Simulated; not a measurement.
Computed order of ionisation of xenon. At each step one electron was removed from each of the four highest sub-shells of the ion before, moves of one valence electron (up to charge 6) and the configuration listed by NIST were tried, and the lowest configuration was kept. Level of theory: non-relativistic Kohn-Sham, PBE, spin-polarised, spherical densities, point nucleus (a radial shooting solver on a logarithmic mesh with Libxc functionals). Open shells are filled with parallel spins first.

species,lowest configuration found,NIST configuration,margin to the next tried (eV),IE (eV),NIST IE (eV),kind
Xe,[Xe],same,-,12.391,12.130,exp.
Xe+,[Kr] 4d10 5s2 5p5,same,10.295,21.070,20.975,semi-emp.
Xe2+,[Kr] 4d10 5s2 5p4,same,10.803,30.280,31.05,semi-emp.
Xe3+,[Kr] 4d10 5s2 5p3,same,11.345,43.114,42.2,exp.
Xe4+,[Kr] 4d10 5s2 5p2,same,8.736,53.840,54.1,semi-emp.
Xe5+,[Kr] 4d10 5s2 5p1,same,10.006,64.801,66.70,exp.
Xe6+,[Kr] 4d10 5s2,same,11.557,89.342,91.6,semi-emp.
Xe7+,[Kr] 4d10 5s1,same,58.639,103.35,105.98,exp.
Xe8+,[Kr] 4d10,same,60.799,181.28,179.8,exp.
Xe9+,[Kr] 4d9,same,77.584,205.94,202,theory
Xe10+,[Kr] 4d8,same,78.325,231.29,229.0,semi-emp.
Xe11+,[Kr] 4d7,same,79.027,257.25,255,theory
Xe12+,[Kr] 4d6,same,79.687,283.75,281,theory
Xe13+,[Kr] 4d5,same,80.298,318.54,314,theory

Reference values: NIST Atomic Spectra Database (exp. = measured, semi-emp. = semi-empirical, theory = theoretical value adopted there). Relativity is left out here, which matters for elements this heavy. Open shells are spherical and high-spin; term and fine-structure splittings are not resolved.

Timing: 15 timed runs behind this needed 0.12 to 4 s of wall time each (median 0.17 s), on one thread (processor not recorded).
